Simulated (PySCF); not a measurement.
Match the calculated data to a structure.

All candidates are C4H11NSSi.

* Polarisability: 99.6 au [CAM-B3LYP/def2-SVPD]
* Dipole: 1.14 D [CAM-B3LYP/def2-SVPD]
* UV, first state: lowest singlet excitation: 5.49 eV (226 nm, f = 0.004) [TDDFT CAM-B3LYP/def2-SVPD]
* 13C NMR: chemical shifts (computed TMS as zero) by class: 48.7 (1 C), 28.1 (1 C), 17.2 (1 C), 10.9 (1 C) ppm [GIAO PBE0/pcSseg-1]
* Rotational structure: rotational constants A, B, C: 4.180, 1.038, 0.916 GHz [GFN2-xTB]
* Triplet: lowest triplet excitation (Tamm–Dancoff): 5.15 eV [TDA CAM-B3LYP/def2-SVPD]
* UV, strongest line: among the 8 lowest singlet transitions: S3 at 6.33 eV (196 nm, f = 0.043) [TDDFT CAM-B3LYP/def2-SVPD]

The electronic properties come from PySCF, for the isolated species, density fitting. Levels stand in brackets. Geometry: GFN2-xTB, one conformer, isolated molecule. NMR values are class means; diastereotopic atoms form classes of their own.

**Question.** Which candidate is it?
A. `S[SiH2]N1CCCC1`
B. `CN[Si@@H]1C[C@H](C)S1`
C. `CS[Si@@H]1CCCN1`
D. `C=N[SiH2][C@@H](C)CS`
E. `[H]/N=C(/C)CCS[SiH3]`

**Answer.** C. It is `CS[Si@@H]1CCCN1`. Numbering: `[CH3:1][S:2][Si@@H:3]1[CH2:4][CH2:5][CH2:6][NH:7]1`. Its formula, C4H11NSSi, gives 1 degree of unsaturation: 1 ring and 0 π bonds in the structure found. 4 carbons fall into 4 classes; from least to most shielded: ring sp3 carbon bound to nitrogen [C6] (48.7 ppm), ring CH2 carbon [C5] (28.1 ppm), ring sp3 carbon bound to silicon [C4] (17.2 ppm), S-methyl carbon [C1] (10.9 ppm). The optimised geometry has point group C1 and is an asymmetric top.

The others, at the same levels:
- `[H]/N=C(/C)CCS[SiH3]` fails: its computed 13C shifts are 180.5 (1 C), 50.1 (1 C), 35.9 (1 C), 28.8 (1 C) ppm, rotational constant A is 3.570 GHz (against 4.180 GHz) and smallest rotational constant is 0.684 GHz (against 0.916 GHz).
- `C=N[SiH2][C@@H](C)CS` fails: its computed 13C shifts are 172.2 (1 C), 37.1 (1 C), 31.0 (1 C), 14.2 (1 C) ppm, lowest singlet excitation is 4.01 eV (309 nm, f = 0.001) (against 5.49 eV) and lowest triplet excitation (Tamm–Dancoff) is 3.41 eV (against 5.15 eV).
- `S[SiH2]N1CCCC1` fails: it has 2 carbon classes against 4; its computed 13C shifts are 50.5 (2 C), 27.3 (2 C) ppm, lowest singlet excitation is 6.03 eV (205 nm, f = 0.009) (against 5.49 eV) and lowest triplet excitation (Tamm–Dancoff) is 5.76 eV (against 5.15 eV).
- `CN[Si@@H]1C[C@H](C)S1` fails: its computed 13C shifts are 38.1 (1 C), 33.0 (1 C), 31.4 (1 C), 29.7 (1 C) ppm, lowest singlet excitation is 5.32 eV (233 nm, f = 0.001) (against 5.49 eV) and lowest triplet excitation (Tamm–Dancoff) is 4.93 eV (against 5.15 eV).

Each candidate is one conformer, not necessarily the lowest. The conformers computed, where there is a choice (atom-mapped SMILES and torsion angles):
- `[H]/[N:3]=[C:2](/[CH3:1])[CH2:4][CH2:5][S:6][SiH3:7]`: C1–C2–C4–C5 87°, C2–C4–C5–S6 173°, C4–C5–S6–Si7 68°
- `[CH2:1]=[N:2][SiH2:3][C@@H:4]([CH3:5])[CH2:6][SH:7]`: C1–N2–Si3–C4 -121°, N2–Si3–C4–C5 -177°, Si3–C4–C6–S7 175°, H–S7–C6–C4 -60°
- `[CH3:1][NH:2][Si@@H:3]1[CH2:4][C@H:5]([CH3:6])[S:7]1`: C1–N2–Si3–C4 -95°

The conformers of `CS[Si@@H]1CCCN1` and `S[SiH2]N1CCCC1` aren't listed.

Wall times with 18 atoms in the input: PBE0/pcSseg-1 NMR shielding (5 runs), 26 to 82 s each; TDDFT PBE0/def2-SVPD, 60 s; TDDFT CAM-B3LYP/def2-SVPD (4 runs), 69 s to 1.9 min each. They ran on one thread of various Arm Neoverse and Intel Xeon processors (where recorded). The times give a sense of scale, and aren't a controlled comparison. Some hosts were shared with other jobs, which can slow a run.
